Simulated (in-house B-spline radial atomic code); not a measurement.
Successive ionisation energies of roentgenium; each step leads to the configuration of the next row (after the last: [Ar] 3d10 4s2 4p5). Dirac energy differences include first-order Breit, QED and recoil terms. NIST's values go from ground level to ground level; the uncertainty of those that are theory runs from under 0.1 % in few-electron ions to several per cent in heavy many-electron ones. Computed with a B-spline radial code for spherical atoms: Dirac-Hartree-Fock, average of the configuration, finite nuclei.

For ions that NIST doesn't list, the configuration is carried over from the isoelectronic series.

| ion | configuration | ionisation energy (eV) | highest orbital | largest mean radius (bohr) |
| --- | --- | --- | --- | --- |
| Rg69+ | [Kr] 4d6 | 5158.3 | 4d5/2 | 0.24658 |
| Rg70+ | [Kr] 4d5 | 5255.3 | 4d5/2 | 0.24574 |
| Rg71+ | [Kr] 4d4 | 5353.0 | 4d5/2 | 0.24491 |
| Rg72+ | [Kr] 4d3 | ? | ? | ? |
| Rg73+ | [Kr] 4d2 | ? | ? | ? |
| Rg74+ | [Kr] 4d1 | 5649.8 | 4d5/2 | 0.24244 |
| Rg75+ | [Ar] 3d10 4s2 4p6 | 6439.7 | 4p3/2 | 0.24163 |

Task: Fill in the row of Rg72+.

Result: ionisation energy (eV): 5451.3; highest orbital: 4d5/2; largest mean radius (bohr): 0.24408.

Task: Fill in the row of Rg73+.

Result: ionisation energy (eV): 5550.3; highest orbital: 4d5/2; largest mean radius (bohr): 0.24326.

Timing: 8 timed runs behind this needed 0.45 to 1 s of wall time each (median 0.61 s), on one thread (processor not recorded).
